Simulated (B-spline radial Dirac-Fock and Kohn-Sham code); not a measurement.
## Rn⁶⁸⁺: scattering cross sections and density moments

System: the Rn⁶⁸⁺ ion in the configuration [Ne] 3s2 3p6.

Input file task.json (cfg lists n, l and occupation; rrms is the nuclear radius in fm):

```json
{"items": [{
  "Z": 86,
  "q": 68,
  "cfg": [[1, 0, 2], [2, 0, 2], [2, 1, 6], [3, 0, 2], [3, 1, 6]],
  "A": 222,
  "rrms": 5.6915,
  "do": ["scatter"],
  "s": [0.0, 0.05, 0.1, 0.15, 0.2, 0.25, 0.3, 0.35, 0.4, 0.45, 0.5, 0.6, 0.7, 0.8, 0.9, 1.0, 1.1, 1.2, 1.4, 1.6, 1.8, 2.0, 2.5, 3.0, 3.5, 4.0, 5.0, 6.0],
  "pz": [0, 0.1, 0.2, 0.3, 0.4, 0.5, 0.6, 0.8, 1.0, 1.2, 1.4, 1.6, 1.8, 2.0, 2.5, 3.0, 4.0, 5.0, 7.0, 10.0, 15.0, 20.0, 30.0, 40.0, 60.0, 100.0],
  "hv_scatter": [1000, 2000, 8047.8, 17479.3, 30000, 100000, 200000, 500000]
}]}
```

Run with: `python xray_run.py task.json out`

Calculated with a radial atomic solver, using Dirac-Fock orbitals of the configuration average with a finite nucleus.

| Property | Result |
| --- | --- |
| Sum of ⟨r⟩ | 1.715 bohr |
| Sum of ⟨r²⟩ | 0.2496 bohr² |
| Sum of ⟨1/r⟩ | 491.86 per bohr |
| Langevin diamagnetic susceptibility | -0.198 × 10⁻⁶ cm³/mol |
| Lamb shielding (α²/3)Σ⟨1/r⟩ | 8731 ppm |

Coherent scattering is the Thomson cross section weighted by f₀², without anomalous dispersion; incoherent scattering is Klein-Nishina weighted by S. The Lamb formula is the non-relativistic shielding expression. Electron correlation is left out. A dash stands where the photon energy is too low for the impulse approximation behind that column.

```
hν (keV)  coherent (b)  incoherent (b)  incoherent per electron (b)
       1         215.4               –                            –
       2         215.0               –                            –
  8.0478         206.6               –                            –
 17.4793         178.7               –                            –
      30         133.9               –                            –
     100         36.36           5.179                        0.288
     200         12.50           5.611                        0.312
     500         2.578           4.741                        0.263
```

Incoherent scattering overtakes coherent scattering between 200 and 500 keV.
